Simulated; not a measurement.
Zn II, 29 electrons, occupied as [Ar] 3d10 4s0.5 5s0.5 (fractional occupations, a model configuration).

Calculated with a radial shooting solver on a logarithmic mesh with Libxc functionals: Dirac Kohn-Sham, HCTH/407, spin-unpolarised, spherical densities, finite nucleus; Fermi nuclear charge, rms radius 3.9283 fm.

Energy parts (eV):
| part | energy |
|---|---|
| total | -48890.791 |
| kinetic | 49789.905 |
| electron-nucleus | -117607.892 |
| Hartree | 20903.309 |
| exchange-correlation | -1976.113 |

Orbitals (lengths in bohr, moments of r in powers of bohr; <r^-3> diverges for s and p1/2):
orbital,occ.,eigenvalue (eV),<r^2>,<1/r>,<r^-3>,<r^4>
1s1/2,2,-9530.778,0.003409,30.20,-,0.00002990
2s1/2,2,-1171.787,0.06028,6.623,-,0.006318
2p1/2,2,-1034.627,0.04710,6.581,-,0.004497
2p3/2,4,-1010.733,0.04862,6.424,770.3,0.004763
3s1/2,2,-142.4148,0.5361,2.095,-,0.4686
3p1/2,2,-98.7654,0.5878,1.963,-,0.6110
3p3/2,4,-95.7035,0.6057,1.925,99.44,0.6495
3d3/2,4,-23.3751,1.017,1.542,9.890,2.874
3d5/2,6,-23.0082,1.034,1.531,9.625,2.981
4s1/2,0.5,-15.9990,6.556,0.5462,-,70.75
5s1/2,0.5,-4.9703,42.56,0.2178,-,2646

The highest occupied level is 5s1/2 at -4.970 eV. The density falls to 0.001 e/bohr^3 at r = 3.39 bohr. Summed over all electrons, <r^2> = 39.91 bohr^2, which gives a Langevin (diamagnetic) susceptibility term of -31.6 x 10^-6 cm^3/mol.

Timing: the calculation behind this took 0.16 s of wall time on one thread (processor not recorded).
